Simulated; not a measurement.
Isoelectronic series with 64 electrons, each ion in its NIST ground configuration. All-electron calculation, scalar-relativistic Kohn-Sham, r2SCAN, spin-polarised, spherical densities, finite nucleus; open shells are filled with parallel spins first (spin-orbit coupling, left out, can overturn this in heavy ions); meta-GGA in the generalised Kohn-Sham scheme; Fermi nuclear charge, rms radius of each element as measured or else 0.836 A^(1/3) + 0.57 fm. Program: a radial shooting solver on a logarithmic mesh with Libxc functionals. Total energies (hartree) and mean radii <r> (bohr) (* marks an orbital that is empty in some or all of the ions):

| ion | configuration | E (hartree) | 5d up* | 6s down* | 6s up* |
|---|---|---|---|---|---|
| Gd | [Xe] 4f7 5d1 6s2 | -11271.8965 | 2.705 | 4.297 | 3.895 |
| Hf8+ | [Kr] 4d10 4f13 5s2 5p3 | -15059.3015 | 1.426 | 2.122 | 2.096 |
| Hg16+ | [Kr] 4d10 4f14 5s2 5p2 | -19532.1696 | 1.017 | 1.484 | 1.475 |
| Ra24+ | [Kr] 4d10 4f14 5s2 5p2 | -24735.3479 | 0.7978 | 1.151 | 1.146 |
| Cm32+ | [Kr] 4d10 4f14 5s2 5p2 | -30740.7756 | 0.6606 | 0.9413 | 0.9378 |

5d up drops below 6s up between Gd and Hf8+.

Time and hardware: 5 timed runs behind this took 0.25 to 0.27 s of wall time each (median 0.26 s), on one thread (processor not recorded).
